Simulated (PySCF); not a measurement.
In(F)2(Me)(SH2) (CH₅F₂InS), SMILES S.[CH3][In]([F])[F] (of its parts, which are bonded in the computed structure), neutral, multiplicity 1.

Geometry: B3LYP-D3(BJ)/def2-SVP. The structure was generated by enumeration; whether it is a known compound was not checked. The def2 effective core potentials stand for the cores of In; spin–orbit coupling is left out.

Two levels are set side by side: PBE/def2-TZVP (PySCF) and r2SCAN/def2-TZVP (PySCF). Same geometry, gas phase. Differences are taken from unrounded values.

```json
[
 {"quantity": "orbital gap (eV)", "r2SCAN": "5.78"},
 {"quantity": "highest occupied level (eV)", "r2SCAN": "-7.54"},
 {"quantity": "lowest empty level (eV)", "r2SCAN": "-1.76"},
 {"quantity": "dipole moment (D)", "r2SCAN": "3.39"},
 {"quantity": "mean polarisability (bohr³)", "r2SCAN": "68.9"}
]
```

### Question
What does PBE give, and how far is it from r2SCAN? (Estimate from the structure and the level; the computed values follow.)

### Answer

| quantity | PBE | PBE minus r2SCAN |
|---|---|---|
| orbital gap (eV) | 5.17 | -0.61 |
| highest occupied level (eV) | -7.21 | 0.32 |
| lowest empty level (eV) | -2.04 | -0.28 |
| dipole moment (D) | 3.32 | -0.07 |
| mean polarisability (bohr³) | 71.4 | 2.5 |

Rough cost on one machine, each run with all the roots and properties that it gave: r2SCAN against PBE about 3 times.
